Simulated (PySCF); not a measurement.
## Working out the ionisation energy of No

No [Rn] 5f14 7s2 (1S) → No⁺ [Rn] 5f14 7s1 (2S). Computed with PySCF 2.14 in cc-pVDZ-X2C, with scalar relativity by spin-free X2C-1e. Frozen: [Xe] 4f14 5d10. Energies in hartree (1 hartree = 27.21139 eV):

| part | No (lower) | No⁺ (upper) |
| --- | --- | --- |
| UHF | -36570.017729 | -36569.819080 |
| CCSD correlation | -0.889862 | -0.856097 |
| (T) | -0.025233 | -0.021697 |

Task: What does Hartree-Fock give?

Result: (-36569.819080) − (-36570.017729) = 0.198649 hartree = 5.406 eV.

Task: What do CCSD and CCSD(T) give?

Result: The CCSD correlation energies differ by 0.033765 hartree = 0.919 eV and the triples by 0.003536 hartree = 0.096 eV, so CCSD gives 6.325 eV and CCSD(T) 6.421 eV.

Measured between the centres of the two terms (NIST): 6.626 eV, so CCSD(T) (valence) is off by -0.205 eV.

A double-zeta basis recovers only part of the correlation energy.

What remains against the reference includes basis incompleteness, the frozen core and higher excitations.
